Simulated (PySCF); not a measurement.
Unrelated species, one level of theory. The calculation used PySCF 2.14.0, density-fitted response routines, TDDFT CAM-B3LYP/def2-SVPD, vertical, gas phase, core orbitals frozen in the response, def2 core potentials past Kr. Geometries: PBE0-D3(BJ)/def2-SVP; one conformer of each isolated species. Triplets are in the Tamm–Dancoff approximation. Atoms past krypton carry core potentials; spin–orbit coupling is left out.

Question: Rank by computed S1–T1 gap, lowest first.
A. `CC#[N]->[Au][C]#N`
B. `FC(F)(F)c1ccccc1`
C. `C[Se](C)(Cl)Cl`
D. `CC(C)(C)[NH+]1[BH2-][NH2+][BH2-]1`
E. `[Br][In]([Br])[Br]`

Answer: D (0.20 eV), E (0.34 eV), A (0.52 eV), C (1.24 eV), B (1.38 eV).

```json
{"SMILES": "CC(C)(C)[NH+]1[BH2-][NH2+][BH2-]1", "S1−T1 (eV)": "0.20", "S1 (eV)": "7.27", "T1 (eV)": "7.07", "S1 mainly": "H→L (85%)", "T1 mainly": "H→L (81%)", "f(S1)": "0.001"}
{"SMILES": "[Br][In]([Br])[Br]", "S1−T1 (eV)": "0.34", "S1 (eV)": "4.52", "T1 (eV)": "4.19", "S1 mainly": "H→L (97%)", "T1 mainly": "H→L (95%)", "f(S1)": "0.000"}
{"SMILES": "CC#[N]->[Au][C]#N", "S1−T1 (eV)": "0.52", "S1 (eV)": "5.84", "T1 (eV)": "5.33", "S1 mainly": "H→L/L+1 (≥89%)", "T1 mainly": "H-2/H-1→L/L+1 (≥46%)", "f(S1)": "0.047"}
{"SMILES": "C[Se](C)(Cl)Cl", "S1−T1 (eV)": "1.24", "S1 (eV)": "4.92", "T1 (eV)": "3.68", "S1 mainly": "H→L (58%)", "T1 mainly": "H→L (96%)", "f(S1)": "0.069"}
{"SMILES": "FC(F)(F)c1ccccc1", "S1−T1 (eV)": "1.38", "S1 (eV)": "5.45", "T1 (eV)": "4.06", "S1 mainly": "H→L (56%)", "T1 mainly": "H-1→L (53%)", "f(S1)": "0.005"}
```

H and L stand for HOMO and LUMO. A slash joins orbitals within 0.01 eV of each other, whose weights are summed (≥ marks a lower bound). For `FC(F)(F)c1ccccc1` the leading configurations of S1 and T1 differ. Singlets come from full response and triplets from the Tamm–Dancoff approximation.

Cost: 5 timed runs behind this (TDDFT CAM-B3LYP/def2-SVPD; inputs of 4 to 24 atoms) took 1.8 to 6.1 min of wall time each (median 2.3 min), on one thread of various Arm Neoverse and Intel Xeon processors (where recorded). Some hosts were shared, so the times are rough.
